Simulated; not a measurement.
I3+, 50 electrons, occupied as [Kr] 4d10 5s1 5p2 5d1 (not the ground configuration).

Method: Dirac Kohn-Sham, PBEsol, spin-unpolarised, spherical densities, finite nucleus; open shells are shared between the two j in proportion to 2j + 1; Fermi nuclear charge, rms radius 4.75 fm; computed with a radial shooting solver on a logarithmic mesh with Libxc functionals.

Energy parts (eV):
part                       energy
total                 -193542.769
kinetic                205116.993
electron-nucleus      -468665.795
Hartree                 74833.232
exchange-correlation    -4827.199

Orbitals (lengths in bohr, moments of r in powers of bohr; r(max) is where P^2 peaks; r(90%) holds 90 % of the orbital's charge):
orbital	occ.	eigenvalue (eV)	r(max)	<r^2>	<r>	r(90%)	small-component weight
1s1/2	2	-32979.18	0.01754	0.001005	0.02723	0.0490	3.81e-02
2s1/2	2	-5125.096	0.09929	0.01614	0.1168	0.181	8.14e-03
2p1/2	2	-4811.781	0.07614	0.01193	0.09849	0.162	8.17e-03
2p3/2	4	-4513.257	0.08094	0.01322	0.1042	0.169	7.76e-03
3s1/2	2	-1063.487	0.2860	0.1128	0.3140	0.462	2.41e-03
3p1/2	2	-933.8540	0.2723	0.1075	0.3041	0.457	2.35e-03
3p3/2	4	-877.6793	0.2830	0.1156	0.3157	0.474	2.24e-03
3d3/2	4	-648.9782	0.2299	0.09726	0.2865	0.451	2.12e-03
3d5/2	6	-637.1605	0.2330	0.09961	0.2902	0.456	2.09e-03
4s1/2	2	-216.5045	0.6806	0.6178	0.7394	1.07	6.92e-04
4p1/2	2	-171.2117	0.6984	0.6784	0.7716	1.13	6.30e-04
4p3/2	4	-160.2031	0.7228	0.7283	0.7996	1.17	5.94e-04
4d3/2	4	-87.2101	0.7724	0.9588	0.9064	1.38	4.55e-04
4d5/2	6	-85.4681	0.7809	0.9817	0.9172	1.39	4.46e-04
4f5/2	0	-15.5159	1.490	6.046	2.172	3.74	1.03e-04
4f7/2	0	-15.4645	1.513	6.113	2.186	3.75	1.01e-04
5s1/2	1	-49.0596	1.636	3.650	1.806	2.59	1.43e-04
5p1/2	0.666667	-37.6201	1.817	4.621	2.028	2.93	1.14e-04
5p3/2	1.33333	-36.0785	1.882	4.928	2.095	3.02	1.08e-04
5d3/2	0.4	-20.7230	2.471	8.856	2.800	4.09	6.39e-05
5d5/2	0.6	-20.5444	2.494	9.001	2.823	4.12	6.32e-05
6s1/2	0	-18.4687	3.645	16.28	3.823	5.38	4.38e-05

The highest occupied level is 5d5/2 at -20.544 eV. Summed over all electrons, <r^2> = 39.48 bohr^2, which gives a Langevin (diamagnetic) susceptibility term of -31.3 x 10^-6 cm^3/mol.

Cost: the calculation behind this took 0.14 s of wall time on one thread (processor not recorded).
